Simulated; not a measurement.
Values are calculated unless marked as measured or tabulated.
Task: These are the eigenvalues of the occupied orbitals of an atom or ion with whole-number occupations (eV). Level of theory: non-relativistic Kohn-Sham, LB94 model potential, spin-polarised, spherical densities, point nucleus (a radial shooting solver on a logarithmic mesh with Libxc functionals).

1s down: -113065.3
1s up: -113065.2
2s down: -25753.21
2s up: -25752.76
2p up: -25275.80
2p down: -25272.87
3s up: -10927.04
3s down: -10914.08
3p up: -10751.79

Which element is it, and in what charge state? The configuration may be excited. Open shells, if any, are filled with parallel spins first.

Result: Z = 94, plutonium, charge +81: Pu81+ in [Ne] 3s2 3p1. The list shows which subshells hold electrons but not how many an open one holds; the 1s level, -4155.1 hartree, gives Z - s = 91.2 by -(Z - s)^2/2, which with screening narrows Z to a few neighbours, and the depths of the outer levels then fix element, charge and occupations together.

Cost: the calculation behind this took 0.19 s of wall time on one thread (processor not recorded).
